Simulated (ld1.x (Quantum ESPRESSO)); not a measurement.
**LDA (PZ) PAW dataset for U (Z = 92), fully relativistic all-electron reference.**

uranium (U), PAW, made with ld1.x (Quantum ESPRESSO) 7.5 (LDA (PZ), fully relativistic). Core [Rn], reference 5f4 6d0 7s2 7p0. Waves: 7s (bound): rcut 3.75, rcutus 4.35 bohr; 7s channel at 0.05 Ry: rcut 3.75, rcutus 4.35 bohr; 7p (bound, empty): rcut 3.95, rcutus 4.45 bohr; 7p channel at 0.3 Ry: rcut 3.95, rcutus 4.45 bohr; 6d (bound, empty): rcut 2.55, rcutus 3.40 bohr; 6d channel at 0.75 Ry: rcut 2.55, rcutus 3.40 bohr; 5f (bound): rcut 1.15, rcutus 1.25 bohr; 5f channel at 1.85 Ry: rcut 1.15, rcutus 1.25 bohr. Local part: all-electron potential smoothed inside 2.55 bohr (lloc = -1). Core correction: Bessel-smoothed model core inside 1.30 bohr. Augmentation charge: BESSEL, radius 1.05 bohr.

Open shells are filled in proportion to 2j + 1 (rel_dist='average').

All-electron outer shells of the reference configuration (LDA (PZ), scalar-relativistic, ld1.x):

```csv
shell,level (eV),outermost node (bohr),outermost maximum (bohr)
6s,-45.57,0.78,1.35
6p,-21.45,0.89,1.63
7s,-4.00,1.77,3.55
6d,-1.76,1.08,2.56
7p,-1.10,2.27,5.22
5f,-0.95,0.44,1.08
```

Problem. Does the generator finish with these settings?

Solution. No. ld1.x (Quantum ESPRESSO) 7.5 stopped with "new_paw_hamiltonian: negative rho": the spherical valence density built from the smooth waves and the augmentation charge turned negative at some radius.

Time and hardware: the run behind this lasted 0.55 s of wall time on one thread (processor not recorded).
